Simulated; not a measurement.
Species: Ga3+. Configuration: [Ar] 3d10 (the NIST ground configuration). Calculated with a radial shooting solver on a logarithmic mesh with Libxc functionals: non-relativistic Kohn-Sham, LDA (Slater exchange, VWN5 correlation), spin-polarised, spherical densities, point nucleus.

Normalised radial functions P(r) = r R(r), r in bohr:

r,3p
0.006908,0.0140
0.01022,0.0292
0.01513,0.0592
0.02239,0.1159
0.03314,0.2151
0.04943,0.3717
0.07316,0.5604
0.1083,0.6897
0.1602,0.5710
0.239,0.0222
0.3538,-0.7818
0.5236,-1.2858
0.7748,-1.1039
1.156,-0.5417
1.711,-0.1443
2.532,-0.0164
3.747,-0.0005
5.589,0.0000

3p: eigenvalue -131.04 eV, 1 radial node at r = 0.242 bohr, <r> = 0.684 bohr, 90 % of the charge inside 1.05 bohr.

Timing: the run behind this took 2.8 s on one thread (processor not recorded).
